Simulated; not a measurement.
Stretching the O3–H4 bond in GeH2O (SMILES [OH][GeH]) (multiplicity 1 held, fragments rigid). Energies count from the point at 0.963 Å.
Geometry at that point (charge 0, multiplicity 1):
```csv
atom,x (Å),y (Å),z (Å)
Ge,-0.2353,-0.2010,0.2473
H,-1.4109,-0.0317,-0.8587
O,1.0252,0.6808,-0.6889
H,0.7380,1.0157,-1.5451
```

Restricted levels (R-, RO-) in cc, def2 and unpolarised 6-31G sets keep to the state of the molecule at rest. U- levels take the lowest unrestricted solution at each point, which mixes spins at long bonds. Curves can end on different states.

Cores are frozen in the correlated methods. Filled d and f shells under p-block atoms count as core.

Programs: an electronic-structure code (Gaussian basis) for Hartree–Fock, density functionals and correlated methods.

Q: One of these levels gives 4.826 eV for the energy at R = 3.082 Å. Which?
(A) R-HF/cc-pVDZ
(B) U-MP2/cc-pVDZ
(C) R-CCSD(T)/cc-pVDZ

A: B, U-MP2/cc-pVDZ. The others give 8.958 (R-HF/cc-pVDZ), 3.968 (R-CCSD(T)/cc-pVDZ). With the bond stretched this far, coupled cluster on a closed-shell reference breaks down (such curves end too high or turn over), so the R-CCSD(T) value reflects a failure of the method and is not the bond's true energy.

Doubts at one or more of the structures used: a restricted determinant that unrestricted orbitals would lower (R-HF/cc-pVDZ, R-CCSD(T)/cc-pVDZ); a spin-contaminated determinant (U-MP2/cc-pVDZ); other coupled-cluster roots lie near (R-CCSD(T)/cc-pVDZ); T1 above 0.05 (R-CCSD(T)/cc-pVDZ).

The program is an electronic-structure code.
